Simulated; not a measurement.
Compare A (`CBNC`) with its isomer B (`BN(C)C`).

Calculated with an electronic-structure code (gas phase, PBE0-D4/def2-TZVP geometries, no zero-point term in ΔE). CCSD(T)/CBS is the MP2 limit (def2-TZVPP, def2-QZVPP) plus CCSD(T) − MP2 in def2-TZVPP, frozen cores. Functionals use def2-TZVPP. Each species was taken in one conformer, which may not be the lowest.

Question: Which is lower in electronic energy at CCSD(T)/CBS, and by how much? (Estimate.)

Answer: The calculation gave: A, by 64.2 kJ/mol.

Question: Give E(B) − E(A) in kJ/mol with ωB97M-V, HF/def2-TZVPP, MP2/def2-TZVPP, B2PLYP, CCSD/def2-TZVPP, PBE-D4, r2SCAN-D4. (Estimate.)

Answer: The calculation gave: ωB97M-V 66.6, HF/def2-TZVPP 66.0, MP2/def2-TZVPP 63.1, B2PLYP 65.3, CCSD/def2-TZVPP 63.6, PBE-D4 66.0, r2SCAN-D4 68.6. None reverses the order clearly.

Question: Does the order hold for the free energy at 298.15 K (harmonic terms from PBE0-D4)? (An estimate is asked.)

Answer: Computed: Yes: G(B) − G(A) = +67.4 kJ/mol, for one conformer each.

Largest T1 diagnostic: 0.012.

At CCSD(T), def2-SVP lies −7.5 kJ/mol from the extrapolated value and def2-TZVPP −2.0 kJ/mol. The D4 term adds −3.2 kJ/mol with B3LYP and −1.6 kJ/mol with PBE0; it sums over pairs of atoms, weighted by their polarisabilities, and B3LYP, whose exchange is more repulsive, gets the larger term.

B3LYP here is the variant with VWN-RPA as its local correlation; programs differ in this.

Wall times of runs on species here (12 atoms): PBE0-D4/def2-TZVPP single point (2 runs), 3.4 to 6 s each; r2SCAN-D4/def2-TZVPP single point (2 runs), 6.5 to 10 s each; PBE0-D4/def2-TZVP relaxation (2 runs), 22 to 36 s each; PBE0-D4/def2-TZVP vibrational analysis (2 runs), 3.1 to 5 min each. They ran on 2 threads (processor not recorded). The program was a development build.
